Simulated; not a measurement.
Basis sets compared for C₁₁H₃₉O₂₀Sn₁₂⁺ (started as a model of: [(RSn)12O14(OH)6]2+, R = Me). Total charge 1; singlet. Geometry PBE-D4/def2-SVP. The program on 11 threads of AMD EPYC 7R13 on a shared host and a whole NVIDIA H100 80GB HBM3; times are rough, and most runs start from earlier orbitals.

```xyz
82

Sn   -2.594    1.729    2.707
Sn   -0.213    3.526    0.840
Sn    0.865    1.404    3.232
Sn    0.399    2.183   -2.195
Sn    2.190   -1.336    1.777
Sn   -3.277   -0.971    0.622
Sn   -0.921   -1.999    2.611
Sn   -2.718    1.534   -1.373
Sn    2.795    1.178   -0.217
Sn    1.910   -1.421   -2.119
Sn   -0.329   -3.339   -0.408
Sn   -1.419   -1.201   -2.820
O    -0.558    1.640    1.702
O    -2.406   -0.592    2.494
O    -3.284    1.128    0.554
O    -1.185    2.904   -0.996
O     1.418    2.712   -0.408
O     0.675   -0.752    3.127
O     2.400    0.777    1.773
O    -1.160    0.925   -2.757
O     1.912    0.730   -2.115
O     0.703   -2.734    1.369
O     2.776   -0.964   -0.205
O    -1.913   -2.578    0.788
O    -2.913   -0.611   -1.429
O    -0.013   -1.406   -1.237
O    -2.089    3.839    1.746
O    -0.908    1.506    4.371
O     1.048    3.511    2.639
O     1.540   -3.484   -1.543
O     0.522   -1.493   -3.790
O    -1.555   -3.296   -2.217
C     0.246    5.556    0.257
C     2.318    1.489    4.830
C     0.857    3.545   -3.785
C     3.826   -2.275    2.794
C    -5.246   -1.808    0.774
C    -1.220   -3.449    4.161
C    -4.244    2.483   -2.543
C     4.797    1.893   -0.489
C     3.718   -1.756   -3.240
C    -0.519   -5.448   -0.012
C    -2.603   -1.361   -4.613
H    -2.312    4.731    2.072
H    -0.874    1.994    5.215
H     1.910    3.967    2.657
H     2.261   -4.080   -1.269
H     0.732   -1.100   -4.657
H    -2.429   -3.730   -2.207
H     1.284    5.592   -0.122
H    -0.460    5.851   -0.542
H     0.133    6.227    1.130
H     2.284    0.526    5.371
H     3.322    1.643    4.392
H     2.070    2.318    5.519
H     1.927    3.815   -3.727
H     0.636    3.055   -4.750
H     0.226    4.444   -3.662
H     3.519   -3.293    3.096
H     4.691   -2.321    2.108
H     4.076   -1.670    3.686
H    -5.824   -1.523   -0.124
H    -5.156   -2.907    0.842
H    -5.729   -1.409    1.685
H    -2.172   -3.978    3.974
H    -0.374   -4.160    4.144
H    -1.260   -2.921    5.132
H    -3.832    3.417   -2.968
H    -4.551    1.794   -3.351
H    -5.102    2.708   -1.883
H     5.454    1.414    0.260
H     5.125    1.631   -1.512
H     4.803    2.990   -0.359
H     3.580   -2.636   -3.894
H     3.928   -0.854   -3.844
H     4.544   -1.931   -2.525
H    -1.535   -5.637    0.384
H    -0.359   -6.007   -0.952
H     0.237   -5.732    0.743
H    -2.481   -0.429   -5.196
H    -2.258   -2.233   -5.198
H    -3.662   -1.485   -4.321
```

In the def2 sets Sn takes a core potential; there is no spin–orbit coupling. Single mean-field runs in def2-SVP, def2-TZVP are fitted with def2-universal-jkfit.

```csv
level,functions,energy (Eh),HOMO (eV),LUMO (eV),wall time
PBE-D4/def2-SVP,941,-4516.0275,-7.06,-4.79,8.5 s
PBE0-D4/def2-SVP (with forces),941,-4516.1445,-8.02,-4.05,13 s
```

(1) Estimate the rows for PBE-D4/def2-TZVP, PBE0-D4/def2-TZVP.

Results:

(1) 
```csv
level,functions,energy (Eh),HOMO (eV),LUMO (eV),wall time
PBE-D4/def2-TZVP,1795,-4518.4745,-7.26,-5.01,12 s
PBE0-D4/def2-TZVP,1795,-4518.5590,-8.19,-4.23,20 s
```
